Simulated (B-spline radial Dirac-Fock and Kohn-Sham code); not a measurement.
# Hs⁷²⁺: scattering cross sections and density moments

System: hassium as Hs⁷²⁺, [Ar] 3d10 4s2 4p6 (predicted ground configuration).

Model: Dirac-Fock densities. Program: a radial atomic solver.

| Property | Result |
| --- | --- |
| Sum of ⟨r⟩ | 4.294 bohr |
| Sum of ⟨r²⟩ | 0.7998 bohr² |
| Sum of ⟨1/r⟩ | 901.79 per bohr |
| Langevin diamagnetic susceptibility | -0.633 × 10⁻⁶ cm³/mol |
| Lamb shielding (α²/3)Σ⟨1/r⟩ | 16010 ppm |

Coherent scattering is the Thomson cross section weighted by f₀², without anomalous dispersion; incoherent scattering is Klein-Nishina weighted by S. The Lamb formula is the non-relativistic shielding expression. Electron correlation is left out. A dash stands where the photon energy is too low for the impulse approximation behind that column.

| hν (keV) | coherent (b) | incoherent (b) | incoherent per electron (b) |
| --- | --- | --- | --- |
| 5 | 839.8 | – | – |
| 8.0478 | 806.5 | – | – |
| 10 | 779.1 | – | – |
| 30 | 450.5 | 5.014 | 0.139 |
| 100 | 101.8 | 10.47 | 0.291 |
| 200 | 34.36 | 11.29 | 0.314 |
| 500 | 7.002 | 9.474 | 0.263 |
| 1000 | 1.949 | 7.296 | 0.203 |

Incoherent scattering overtakes coherent scattering between 200 and 500 keV.

Values without a named source are computed, but for edge energies of neutral atoms, which are taken from tables.
